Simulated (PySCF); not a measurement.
Input for PySCF:
```python
from pyscf import gto, scf, tdscf

mol = gto.Mole()
mol.atom = '''
    O     0.088997    1.430884   -0.081187
    C     0.013438    0.200251    0.328992
    H     0.010017    0.091697    1.487979
    C    -1.296849   -0.566139   -0.115409
    C     1.215780   -0.722829   -0.122668
    H    -1.330104   -0.626892   -1.202977
    H     1.234970   -0.786853   -1.210386
    H    -2.169563   -0.008754    0.222425
    H     2.152911   -0.278309    0.209939
    H    -1.336527   -1.575855    0.302077
    H     1.132107   -1.729802    0.294946
'''
mol.basis = '6-31g'
mol.charge = -1
mol.spin = 0
mol.verbose = 3
mol.build()

mf = scf.RHF(mol)
mf.kernel()
td = mf.TDA()
td.nstates = 5
td.kernel()
td.analyze()
```

### Question
What number of basis functions does HF/6-31G, TDA in PySCF give?

### Answer
50

### Question
What is the computed HOMO-LUMO gap (HF/6-31G, TDA)?

### Answer
13.49 eV. The LUMO of this anion lies above zero, so it is unbound, and its energy is set by the small basis. With diffuse functions, which 6-31G lacks, the gap would be much smaller.

### Question
What is the computed total energy (HF/6-31G, TDA)?

### Answer
-192.3909 Eh

### Question
Give the nuclear repulsion energy at the level HF/6-31G, TDA.

### Answer
125.5402 Eh
